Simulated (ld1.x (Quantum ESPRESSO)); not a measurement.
**Logarithmic derivatives: Mg, ultrasoft**

Mg, ultrasoft, made with ld1.x (Quantum ESPRESSO) 7.5 (LDA (PZ), scalar-relativistic). Core [He], reference 2s2 2p6 3s2 3p0. Waves: 2s (bound): rcut 1.00, rcutus 1.20 bohr; 3s (bound): rcut 1.00, rcutus 1.20 bohr; 2p (bound): rcut 1.05, rcutus 1.15 bohr; 3p (bound, empty): rcut 1.05, rcutus 1.15 bohr. Local part: all-electron potential smoothed inside 1.10 bohr (lloc = -2). Core correction: a·sin(br)/r model core, default radius (core density twice the valence density). Augmentation charge: PSQ, radius 0.80 bohr.

The phase is arctan(r·u′/u) with u = r·R(r), unwrapped; energies in Ry, scanned from -8 to 5 Ry. A pole is an energy at which the radial function vanishes at the test radius. The pseudo phase is shifted by a multiple of π to meet the all-electron one at the reference energy, and phase errors are pseudo minus all-electron; the curves can meet again beyond the range given. Levels narrower than the energy grid can be missing from the lists of poles.

**Question.** For each channel, where are the poles, and over which energies does the pseudopotential scatter like the atom?

**Answer.**

```csv
channel,radius (bohr),reference energy (Ry),"poles, all-electron","poles, pseudo",unbroken range about the reference energy with phases within 0.05 rad,phase error 1 Ry above the reference energy (rad)
s,1.29,-0.35,-4.85,-4.85,the whole range,-0.000
p,1.29,-0.10,-2.49,-2.49,the whole range,-0.000
```

Phases in the s channel:

```
E (Ry)  all-electron  pseudo
 -8.00         1.071   1.070
 -7.76         1.023   1.022
 -7.52         0.957   0.956
 -7.28         0.862   0.861
 -7.04         0.714   0.713
 -6.80         0.469   0.468
 -6.56         0.060   0.059
 -6.32        -0.476  -0.477
 -6.08        -0.914  -0.914
 -5.84        -1.181  -1.181
 -5.60        -1.340  -1.340
 -5.36        -1.443  -1.443
 -5.12        -1.514  -1.514
 -4.88        -1.565  -1.565
 -4.64        -1.605  -1.606
 -4.40        -1.638  -1.638
 -4.16        -1.665  -1.665
 -3.92        -1.687  -1.688
 -3.68        -1.708  -1.708
 -3.44        -1.726  -1.726
 -3.20        -1.742  -1.742
 -2.96        -1.757  -1.757
 -2.72        -1.772  -1.772
 -2.48        -1.785  -1.785
 -2.24        -1.799  -1.799
 -2.00        -1.812  -1.812
 -1.76        -1.825  -1.825
 -1.52        -1.837  -1.837
 -1.28        -1.851  -1.851
 -1.04        -1.864  -1.864
 -0.80        -1.877  -1.877
 -0.56        -1.891  -1.891
 -0.32        -1.906  -1.906
 -0.08        -1.921  -1.921
  0.16        -1.938  -1.938
  0.40        -1.955  -1.955
  0.64        -1.973  -1.973
  0.88        -1.992  -1.992
  1.12        -2.013  -2.014
  1.36        -2.036  -2.036
  1.60        -2.061  -2.061
  1.84        -2.088  -2.089
  2.08        -2.118  -2.119
  2.32        -2.151  -2.152
  2.56        -2.188  -2.190
  2.80        -2.230  -2.232
  3.04        -2.277  -2.280
  3.28        -2.330  -2.334
  3.52        -2.390  -2.396
  3.76        -2.459  -2.466
  4.00        -2.538  -2.547
  4.24        -2.627  -2.639
  4.48        -2.728  -2.744
  4.72        -2.841  -2.860
  4.96        -2.965  -2.988
```

Cost: the run behind this took 1.7 s on one thread (processor not recorded).
